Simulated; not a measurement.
Polarisability of the thorium ion Th3+, [Rn] 5f1, at imaginary frequency. Calculated with a radial shooting solver on a logarithmic mesh with Libxc functionals: non-relativistic Kohn-Sham, LDA (Slater exchange, Perdew-Wang correlation), spin-polarised, spherical densities, point nucleus; open shells are filled with parallel spins first (spin-orbit coupling, left out, can overturn this in heavy ions); relativity is left out, which matters for an element this heavy. Response by self-consistent Sternheimer equations with the Hartree and adiabatic LDA kernel.

w (hartree),alpha1(iw) (bohr^3)
0.00266,10.79
0.0143,10.79
0.0360,10.76
0.0697,10.68
0.118,10.50
0.186,10.15
0.280,9.588
0.413,8.695
0.605,7.366
0.892,5.635
1.35,3.795
2.12,2.232
3.59,1.124
6.94,0.4322
17.5,0.1020

Static values: alpha1 = 10.79 bohr^3 (1.599 angstrom^3; uncoupled 20.03). C6 = 84.21, triple-dipole C9 = 635.9 atomic units. One-pole (London) frequency 4 C6 / (3 alpha1^2) = 0.964 hartree, against 1.055 for minus the highest occupied eigenvalue. The dipole shielding factor is 0.967, as the force sum rule N/Z = 0.967 demands.

The run behind this took 2.2 s (wall time) on one thread (processor not recorded).
